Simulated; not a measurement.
# Nudged elastic band run: AlBrH3N

Input file:

```yaml
crystal:
  periodic: [false, false, false]
  atoms:
    - { symbol: "N", position_ang: [-0.540941, 0.312709, -0.788447] }
    - { symbol: Al, position_ang: [0.368436, -0.089836, 0.667051] }
    - { symbol: Br, position_ang: [1.483842, -2.057695, 0.696011] }
    - { symbol: H, position_ang: [-1.07689, 1.164467, -0.914873] }
    - { symbol: H, position_ang: [-0.605109, -0.268556, -1.616908] }
    - { symbol: H, position_ang: [0.412761, 0.874911, 1.910967] }
basis:
  gaussian: { orbitals: def2-SVP }
hamiltonian:
  xc: pbe0
neb:
  order_check: false
  images: 5
  f_tol: 0.03
  max_iterations: 60
  initial_path: idpp
  final_atoms:
    - { symbol: "N", position_ang: [-0.54050601, 0.31238803, -0.78785036] }
    - { symbol: Al, position_ang: [0.36898239, -0.09074606, 0.66737374] }
    - { symbol: Br, position_ang: [1.48396346, -2.05894781, 0.69456524] }
    - { symbol: H, position_ang: [-0.60528986, -0.26802541, -1.61700661] }
    - { symbol: H, position_ang: [-1.07621615, 1.16462906, -0.91302337] }
    - { symbol: H, position_ang: [0.41116517, 0.87670219, 1.90974235] }
```

Command:

```bash
$ dft run input.yaml --threads 1 --pin off --max-ram 2048MiB --backend cpu --events-out ev --progress --plain --runs-dir out
```

Output, in part (warnings, iteration lines, the closing report on the highest movable image, with atoms numbered from 0):

```
NEB end point (image 0): max|allowed force component| = 4.551e-3 eV/Å (the criterion of neb.relax_end_points is 1.000e-2)
NEB end point (image 6): max|allowed force component| = 5.150e-3 eV/Å (the criterion of neb.relax_end_points is 1.000e-2)
NEB iter   1: max|band force component| = 6.838e-1 eV/Å  barrier→ = 0.4394 eV  barrier← = 0.4394 eV  Δτ_max = 0.1200 Å  (167 SCF iters)
NEB iter   2: max|band force component| = 3.426e-1 eV/Å  barrier→ = 0.4014 eV  barrier← = 0.4015 eV  CI = image 3  Δτ_max = 0.0509 Å  (133 SCF iters)
NEB iter   3: max|band force component| = 2.484e-1 eV/Å  barrier→ = 0.3890 eV  barrier← = 0.3890 eV  CI = image 3  Δτ_max = 0.0686 Å  (119 SCF iters)
NEB iter   4: max|band force component| = 1.725e-1 eV/Å  barrier→ = 0.3794 eV  barrier← = 0.3794 eV  CI = image 3  Δτ_max = 0.0239 Å  (120 SCF iters)
NEB iter   5: max|band force component| = 9.187e-2 eV/Å  barrier→ = 0.3769 eV  barrier← = 0.3769 eV  CI = image 3  Δτ_max = 0.0192 Å  (119 SCF iters)
NEB iter   6: max|band force component| = 2.206e-2 eV/Å  barrier→ = 0.3760 eV  barrier← = 0.3760 eV  CI = image 3  Δτ_max = 0.0000 Å  (239 SCF iters)
Total energy: -78159.77793415 eV, -2872.3188604796 hartree
Atom 0 at    -0.774226     0.334838    -0.653640 Å, force     0.019247    -0.004346     0.009230 eV/Å
Atom 1 at     0.367000    -0.096908     0.650054 Å, force    -0.018139     0.006655    -0.022067 eV/Å
Atom 2 at     2.234708    -1.319513     0.241254 Å, force     0.006967    -0.003836     0.003554 eV/Å
Atom 3 at    -0.549852     1.033504    -1.356678 Å, force    -0.011288    -0.012123     0.009197 eV/Å
Atom 4 at    -1.392531    -0.351297    -1.077180 Å, force     0.003510     0.012928    -0.000353 eV/Å
Atom 5 at     0.157001     0.335376     2.149992 Å, force    -0.000298     0.000721     0.000437 eV/Å
Dipole moment:    -0.314327     0.142505    -0.244297 e Å
```

It converged. A vibrational analysis at the climbing image gives one clearly imaginary mode, 372i cm⁻¹: a first-order saddle point.

Final band (atoms are numbered from 1 in the order of the input):

| image | path coordinate (Å) | energy (eV) | dihedral H5–N1–Al2–Br3 (°) |
| --- | --- | --- | --- |
| 0 | 0.00 | 0.00 | 0 |
| 1 | 0.55 | 0.09 | 25 |
| 2 | 1.10 | 0.28 | 47 |
| 3 | 1.65 | 0.38 | 73 |
| 4 | 2.20 | 0.28 | 108 |
| 5 | 2.75 | 0.09 | 145 |
| 6 | 3.30 | 0.00 | -180 |

Run time: 52 s on 1 thread of Intel(R) Xeon(R) 6975P-C (Granite Rapids), with other jobs on the host, peak memory 0.26 GiB.
